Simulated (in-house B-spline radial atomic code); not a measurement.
Ionisation energies with and without relativity, with size and susceptibility from the Dirac run. Dirac energy differences include first-order Breit, QED and recoil terms. NIST's values go from ground level to ground level; the uncertainty of those that are theory runs from under 0.1 % in few-electron ions to several per cent in heavy many-electron ones. Computed with an all-electron radial atomic-structure program (B-spline basis): non-relativistic Hartree-Fock and Dirac-Hartree-Fock, averages of the configuration (point nuclei without relativity, finite nuclei with it).

For ions that NIST doesn't list, the configuration is carried over from the isoelectronic series.

| ion | configuration | configuration after | ionisation non-relativistic (eV) | ionisation Dirac Breit and QED (eV) | tabulated value (eV) | radius at density 0.001 (bohr) | diamagnetic susceptibility (10⁻⁶ cm³/mol) |
| --- | --- | --- | --- | --- | --- | --- | --- |
| Fr4+ | [Xe] 4f14 5d10 6s2 6p3 | [Xe] 4f14 5d10 6s2 6p2 | 50.77 | 52.22 | 50 | 3.59 | -35.054 |
| Ra4+ | [Xe] 4f14 5d10 6s2 6p4 | [Xe] 4f14 5d10 6s2 6p3 | 53.42 | 54.98 | 52.9 | 3.576 | -36.16 |
| Ac4+ | [Xe] 4f14 5d10 6s2 6p5 | [Xe] 4f14 5d10 6s2 6p4 | 56.09 | 57.77 | 55 | 3.548 | -37.039 |
| Th4+ | [Xe] 4f14 5d10 6s2 6p6 | [Xe] 4f14 5d10 6s2 6p5 | 58.79 | 60.60 | 58 | 3.511 | -37.73 |
| Pa4+ | [Rn] 5f1 | [Xe] 4f14 5d10 6s2 6p6 | 50.34 | 42.76 | 44.3 | 3.477 | -37.735 |
| U4+ | [Rn] 5f2 | [Rn] 5f1 | 52.49 | 44.62 | 46 | 3.439 | -37.618 |
| Np4+ | [Rn] 5f3 | [Rn] 5f2 | 54.58 | 46.40 | 48 | 3.401 | -37.42 |
| Pu4+ | [Rn] 5f4 | [Rn] 5f3 | 56.62 | 48.11 | 49 | 3.363 | -37.166 |
| Am4+ | [Rn] 5f5 | [Rn] 5f4 | 58.61 | 49.75 | 50 | 3.326 | -36.873 |
| Cm4+ | [Rn] 5f6 | [Rn] 5f5 | 60.57 | 51.33 | 51 | 3.29 | -36.553 |
| Bk4+ | [Rn] 5f7 | [Rn] 5f6 | 62.49 | 52.86 | 56 | 3.255 | -36.214 |
| Cf4+ | [Rn] 5f8 | [Rn] 5f7 | 64.39 | 54.35 | 51.9 | 3.222 | -35.861 |
| Es4+ | [Rn] 5f9 | [Rn] 5f8 | 66.26 | 55.80 | 54.1 | 3.19 | -35.5 |
| Fm4+ | [Rn] 5f10 | [Rn] 5f9 | 68.10 | 57.20 | 55 | 3.159 | -35.133 |
| Md4+ | [Rn] 5f11 | [Rn] 5f10 | 69.92 | 58.57 | 54.1 | 3.129 | -34.763 |
| No4+ | [Rn] 5f12 | [Rn] 5f11 | 71.72 | 59.90 | 60 | 3.101 | -34.393 |
| Lr4+ | [Rn] 5f13 | [Rn] 5f12 | 73.50 | 61.20 | 56 | 3.073 | -34.023 |
| Rf4+ | [Rn] 5f14 | [Rn] 5f13 | 75.26 | 62.46 | 64 | 3.047 | -33.654 |
| Db4+ | [Rn] 5f14 6d1 | [Rn] 5f14 | 44.95 | 42.75 | 43 | 3.271 | -35.109 |
| Sg4+ | [Rn] 5f14 6d2 | [Rn] 5f14 6d1 | 47.08 | 44.79 | 47.2 | 3.376 | -36.261 |
| Bh4+ | [Rn] 5f14 6d3 | [Rn] 5f14 6d2 | 49.21 | 46.84 | 49 | 3.416 | -37.171 |
| Hs4+ | [Rn] 5f14 6d4 | [Rn] 5f14 6d3 | 51.34 | 48.88 | 51.2 | 3.422 | -37.887 |
| Mt4+ | [Rn] 5f14 6d5 | [Rn] 5f14 6d4 | 53.48 | 50.93 | 50 | 3.411 | -38.445 |
| Ds4+ | [Rn] 5f14 6d5 7s1 | [Rn] 5f14 6d5 | 39.98 | 49.69 | - | 3.541 | -40.318 |
| Rg4+ | [Rn] 5f14 6d5 7s2 | [Rn] 5f14 6d5 7s1 | - | 51.90 | - | 3.591 | -41.867 |
| Cn4+ | [Rn] 5f14 6d6 7s2 | [Rn] 5f14 6d5 7s2 | - | 61.15 | - | 3.539 | -41.933 |
| Fl4+ | [Rn] 5f14 6d9 7s1 | [Rn] 5f14 6d7 7s2 | - | - | - | 3.363 | -40.802 |
| Mc4+ | [Rn] 5f14 6d10 7s1 | [Rn] 5f14 6d9 7s1 | 70.26 | 65.45 | - | 3.319 | -40.779 |
| Lv4+ | [Rn] 5f14 6d10 7s2 | [Rn] 5f14 6d10 7s1 | 45.52 | 60.57 | - | 3.339 | -41.677 |
| Ts4+ | [Rn] 5f14 6d10 7s2 7p1 | [Rn] 5f14 6d10 7s2 | 41.32 | 44.59 | - | 3.606 | -44.118 |
| Og4+ | [Rn] 5f14 6d10 7s2 7p2 | [Rn] 5f14 6d10 7s2 7p1 | 43.55 | 47.07 | - | 3.73 | -46.111 |

Timing: 121 timed runs behind this took 0.09 to 3.1 s of wall time each (median 1.2 s), on one thread (processor not recorded).
